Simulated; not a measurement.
`C[Se]BCl` + `[AlH2][Se][SiH3]` → `C[Se][Se][SiH3]` + `[AlH2][BH]Cl`  (redistribution)

Calculated with an electronic-structure code (gas phase, PBE0-D4/def2-TZVP geometries, no zero-point term in ΔE). CCSD(T)/CBS adds triple-zeta CCSD(T) − MP2 to the extrapolated MP2 energy (def2 sets, frozen cores). DFT in def2-TZVPP. B3LYP here is the variant with VWN-RPA as its local correlation; programs differ in this. HSE06 is defined as in plane-wave codes. For Se outer-core shells are correlated without core-valence functions, which leaves a few kJ/mol of doubt a bond. Scalar relativity is left out up to krypton. One conformer a species, not always the lowest.

```csv
level,ΔE (kJ/mol),difference from CCSD(T)/CBS
LDA (SPW92),233.2,2.1
PBE-D4,219.1,-12.0
revPBE-D4,215.2,-15.9
BLYP-D4,209.8,-21.3
r2SCAN-D4,235.1,4.0
B97M-V,232.5,1.4
PBE0-D4,226.0,-5.1
B3LYP-D4,217.3,-13.8
r2SCANh-D4,236.2,5.1
r2SCAN0-D4,237.5,6.4
HSE06-D4,226.0,-5.1
BHLYP-D4,224.0,-7.1
CAM-B3LYP-D4,223.5,-7.6
ωB97M-V,228.7,-2.4
B2PLYP,229.3,-1.8
PBE-QIDH,238.9,7.8
PBE,220.7,-10.4
BLYP,212.5,-18.6
r2SCAN,235.6,4.5
B3LYP,219.8,-11.3
r2SCANh,236.7,5.6
r2SCAN0,238.1,7.0
BHLYP,226.6,-4.5
CAM-B3LYP,225.2,-5.9
LC-ωPBE,231.0,-0.1
RPA@PBE/def2-TZVPP,224.5,-6.6
HF/def2-SVP,235.3,4.2
MP2/def2-SVP,253.0,21.9
CCSD(T)/def2-SVP,239.3,8.2
HF/def2-TZVPP,226.4,-4.7
MP2/def2-TZVPP,246.2,15.1
SCS-MP2/def2-TZVPP,236.1,5.0
CCSD/def2-TZVPP,231.8,0.7
CCSD(T)/def2-TZVPP,233.2,2.1
HF/def2-QZVPP,224.2,-6.9
MP2/def2-QZVPP,244.2,13.1
SCS-MP2/def2-QZVPP,234.4,3.3
HF/CBS(def2),223.9,-7.2
MP2/CBS(def2),244.1,13.0
CCSD/CBS(def2),229.7,-1.4
CCSD(T)/CBS,231.1,0
```

**Question.** What do rigid-rotor, harmonic-oscillator terms from PBE0-D4/def2-TZVP frequencies (298.15 K, 1 bar) make of the CCSD(T)/CBS value? (An estimate is asked.)

**Answer.** Computed: ΔZPE = -5.1 kJ/mol, ΔH = +227.3 kJ/mol, ΔS = 3 J/(mol·K), ΔG = +226.3 kJ/mol.

Largest T1 diagnostic among the species: 0.013.

In def2-TZVPP, CCSD(T) changes the Hartree–Fock value by +6.8 kJ/mol (the triples alone add +1.4 kJ/mol) and MP2 changes it by +19.8 kJ/mol. Leaving LDA and LC-ωPBE aside and taking each functional with its dispersion term where it has one, the values spread over 29.1 kJ/mol, from BLYP-D4 to PBE-QIDH. LDA lies +12.5 kJ/mol from PBE without D4.

CCSD(T)/CBS has its own doubt, a few kJ/mol and more with outer-core shells, so smaller differences from it don't rank the levels.

Wall times of runs on species here (6 to 10 atoms): BLYP-D4/def2-TZVPP single point (4 runs), 1.6 to 2.8 s each; LC-wPBE/def2-TZVPP single point (4 runs), 2 to 3.8 s each; CAM-B3LYP-D4/def2-TZVPP single point (4 runs), 2.5 to 5 s each; r2SCANh-D4/def2-TZVPP single point (4 runs), 3.8 to 8 s each; MP2/def2-QZVPP single point (4 runs), 8.5 to 27 s each; PBE0-D4/def2-TZVP vibrational analysis (4 runs), 46 s to 3 min each. They ran on 2 to 4 threads of Arm Neoverse V1 (where recorded). Some hosts were shared with other jobs. The program was a development build.
